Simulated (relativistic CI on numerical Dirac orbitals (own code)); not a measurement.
Computed by Dirac-Coulomb-Breit CI, KLI orbitals optimised for each configuration, a model potential for QED, valence Slater integrals scaled by 0.85, P86 correlation estimate, and configurations built on the next ion tied to the tabulated ionisation energy (semi-empirical) (own radial code, finite nucleus).

Configuration list (outside the closed core [Xe] 4f14 5d10 6s2): 5f14.6p6, 5f13.6p6.6d, 5f13.6p6.7s, 5f13.6p6.7p, 5f13.6p6.7d, 5f13.6p6.8s, 5f13.6p6.6f, 5f13.6p6.7f, 5f12.6p6.6d2, 5f14.6p5.6d, 5f13.6p6.5g, 5f14.6p5.6f, 5f12.6p6.6d.7s, 5f12.6p6.6f2, 5f14.6p4.6d2, 5f13.6p6.8p, 5f12.6p6.7s2, 5f14.6p5.7s, 5f13.6p6.8d, 5f12.6p6.6d.6f, 5f12.6p6.5g2, 5f13.6p5.6d2, 5f13.6p6.8f, 5f12.6p6.6d.7p. Levels of other configurations are missing.

Configurations that consist of the next ion and one excited electron were tied to the tabulated ionisation energy; Rydberg ones are usually within 1,000 to 3,000 cm⁻¹ and the lowest ones within about 6,000 (9,000 in d shells), while levels on excited terms of the next ion carry the error of that term, and the other configurations can be misplaced by 10,000 cm⁻¹ or more. Rates follow the energies as ν³ (E1, M1) or ν⁵ (E2), so rates, branching and lifetimes can be off by large factors. The fine structure of a lone outer electron comes out too small, for d and f at times inverted, and misplaced configurations move strength between like terms.

Outline of the computed level scheme of Lr IV. Lowest level of each configuration: 5f14.6p6 1S_0 at 0.0000 eV; 5f13.6p6.6d 3P°_2 at 11.7319 eV; 5f13.6p6.7s 3F°_4 at 12.6957 eV; 5f13.6p6.7p 3D_3 at 18.7838 eV; 5f12.6p6.6d2 5D_4 at 27.4699 eV; 5f13.6p6.8s 3F°_4 at 27.8177 eV; 5f14.6p5.6d 3P°_0 at 28.1149 eV.

Some strong electric-dipole decays among the lowest 45 levels: 5f13.6p6.7p 3G_4 → 5f13.6p6.7s 3F°_3 (1.5e+09 s⁻¹); 5f13.6p6.7p 3G_5 → 5f13.6p6.7s 3F°_4 (1.4e+09 s⁻¹); 5f13.6p6.7p 3D_1 → 5f13.6p6.7s 3F°_2 (1.3e+09 s⁻¹); 5f13.6p6.6d 1P°_1 → 5f14.6p6 1S_0 (1.2e+09 s⁻¹); 5f13.6p6.7p 1D_2 → 5f13.6p6.7s 1F°_3 (1.1e+09 s⁻¹); 5f13.6p6.7p 3G_5 → 5f13.6p6.6d 3H°_6 (7.7e+08 s⁻¹); 5f13.6p6.7p 3G_4 → 5f13.6p6.6d 3H°_5 (7.7e+08 s⁻¹); 5f13.6p6.7p 3F_3 → 5f13.6p6.7s 3F°_2 (7.7e+08 s⁻¹).

Rates of lines that live on the mixing of spin multiplicities can be off by large factors.

LS names give the leading component of a level, which can be under half, so a name can repeat, a term be missing and a line seem to break the LS rules.

The calculation behind this needed 16 s (wall time) on one thread (processor not recorded).
